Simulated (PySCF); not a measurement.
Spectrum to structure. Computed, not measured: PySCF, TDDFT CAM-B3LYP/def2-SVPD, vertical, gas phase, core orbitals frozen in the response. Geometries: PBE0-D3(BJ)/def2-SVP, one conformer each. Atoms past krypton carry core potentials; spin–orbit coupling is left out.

```
state  E (eV)       f
   S1    6.04  0.0014
   S2    6.36   0.067
   S3    6.37   0.064
   S4    6.53  0.0096
   S5    6.95  0.0042
   S6    7.03   0.128
   S7    7.07   0.031
   S8    7.24   0.014
   S9    7.28   0.022
  S10    7.52  0.0051
```

Triplets computed (Tamm–Dancoff): 5.40, 5.42, 5.83, 6.42 eV.

Orbital energies (eV): HOMO-3 -10.27, HOMO-2 -9.37, HOMO-1 -8.04, HOMO -7.73, LUMO 1.32, LUMO+1 1.47, LUMO+2 1.62.

Problem. Which candidate is it?
A. `[H][In]([H])([H])<-[N](CC)(CC)CC`
B. `[C@H]12C[C@@H](C2)CCC1`
C. `O=C1CCC(=O)N1`
D. `CNC1CC[AsH]CC1`

Solution. D. Its S1 lies at 6.04 eV; the nearest of the others has S1 at 6.31 eV. S1 is HOMO→LUMO+2 (47%), HOMO→LUMO (33%). Löwdin shares by element: HOMO nitrogen 54%, carbon 24% or more (atoms not listed hold the other 22%); LUMO carbon 24% or more, arsenic 18% (atoms not listed hold the other 58%). At the same level the other candidates give, for their lowest levels:
- `O=C1CCC(=O)N1`: 5.23 eV (f 0.001); 5.69 eV (f 0.000); 7.26 eV (f 0.221); 7.40 eV (f 0.213); 7.60 eV (f 0.000); T1 4.77 eV; HOMO -9.34, LUMO 0.36 eV
- `[H][In]([H])([H])<-[N](CC)(CC)CC`: 6.31 eV (f 0.000); 6.42 eV (f 0.000); 6.93 eV (f 0.153); 7.03 eV (f 0.182); 7.35 eV (f 0.022); T1 5.87 eV; HOMO -8.51, LUMO 0.85 eV
- `C1C[C@H]2C[C@@H](C1)C2`: 7.82 eV (f 0.000); 8.02 eV (f 0.035); 8.24 eV (f 0.009); 8.44 eV (f 0.010); 8.45 eV (f 0.007); T1 7.64 eV; HOMO -9.29, LUMO 1.35 eV

Cost: 4 timed runs behind this (TDDFT CAM-B3LYP/def2-SVPD; inputs of 12 to 26 atoms) took 1.9 to 17 min of wall time each, on one thread of AMD EPYC or Arm Neoverse V1 (where recorded). Some hosts were shared, so the times are rough.
